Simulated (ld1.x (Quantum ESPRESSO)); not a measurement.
**Scattering properties, TM potential for Ga (Z = 31)**

```json
{
  "Element": "gallium",
  "Generator": "ld1.x (Quantum ESPRESSO) 7.5",
  "Type": "norm-conserving Troullier–Martins (Kleinman–Bylander form)",
  "Functional": "PBE",
  "Relativity": "scalar-relativistic",
  "Frozen core": "[Ar]",
  "Valence charge": "13",
  "Reference configuration": "3d10 4s2 4p1",
  "Partial waves": "4p (bound): rc 2.20 bohr; 3d (bound): rc 0.85 bohr; 4s (bound): rc 1.90 bohr",
  "Local potential": "the s channel",
  "Core correction": "Bessel-smoothed model core inside 0.80 bohr"
}
```

The phase is arctan(r·u′/u) with u = r·R(r), unwrapped; energies in Ry, scanned from -3 to 5 Ry. A pole is an energy at which the radial function vanishes at the test radius. The pseudo phase is shifted by a multiple of π to meet the all-electron one at the reference energy, and phase errors are pseudo minus all-electron; the curves can meet again beyond the range given. Levels narrower than the energy grid can be missing from the lists of poles.

| channel | radius (bohr) | reference energy (Ry) | poles, all-electron | poles, pseudo | unbroken range about the reference energy with phases within 0.05 rad | phase error 1 Ry above the reference energy (rad) |
| --- | --- | --- | --- | --- | --- | --- |
| s | 2.39 | -0.66 | 0.98 | 0.94 | below 3.0 | -0.003 |
| p | 2.39 | -0.19 | 2.19 | 2.19 | the whole range | -0.001 |
| d | 2.39 | -1.41 | -1.35, 4.37 | -1.35 | below 0.4 | +0.013 |

Phases in the d channel:

| E (Ry) | all-electron | pseudo |
| --- | --- | --- |
| -3.00 | 1.333 | 1.334 |
| -2.76 | 1.322 | 1.323 |
| -2.52 | 1.308 | 1.310 |
| -2.28 | 1.291 | 1.293 |
| -2.04 | 1.266 | 1.269 |
| -1.80 | 1.219 | 1.223 |
| -1.56 | 1.022 | 1.028 |
| -1.32 | -1.635 | -1.633 |
| -1.08 | -1.800 | -1.795 |
| -0.84 | -1.853 | -1.845 |
| -0.60 | -1.892 | -1.882 |
| -0.36 | -1.930 | -1.917 |
| -0.12 | -1.974 | -1.954 |
| 0.12 | -2.027 | -1.999 |
| 0.36 | -2.096 | -2.054 |
| 0.60 | -2.192 | -2.126 |
| 0.84 | -2.332 | -2.224 |
| 1.08 | -2.548 | -2.364 |
| 1.32 | -2.883 | -2.570 |
| 1.56 | -3.329 | -2.871 |
| 1.80 | -3.755 | -3.260 |
| 2.04 | -4.054 | -3.646 |
| 2.28 | -4.246 | -3.942 |
| 2.52 | -4.372 | -4.144 |
| 2.76 | -4.459 | -4.281 |
| 3.00 | -4.523 | -4.377 |
| 3.24 | -4.572 | -4.447 |
| 3.48 | -4.611 | -4.500 |
| 3.72 | -4.644 | -4.543 |
| 3.96 | -4.672 | -4.577 |
| 4.20 | -4.696 | -4.605 |
| 4.44 | -4.719 | -4.630 |
| 4.68 | -4.740 | -4.651 |
| 4.92 | -4.760 | -4.669 |

The run behind this took 1.4 s of wall time on one thread (processor not recorded).
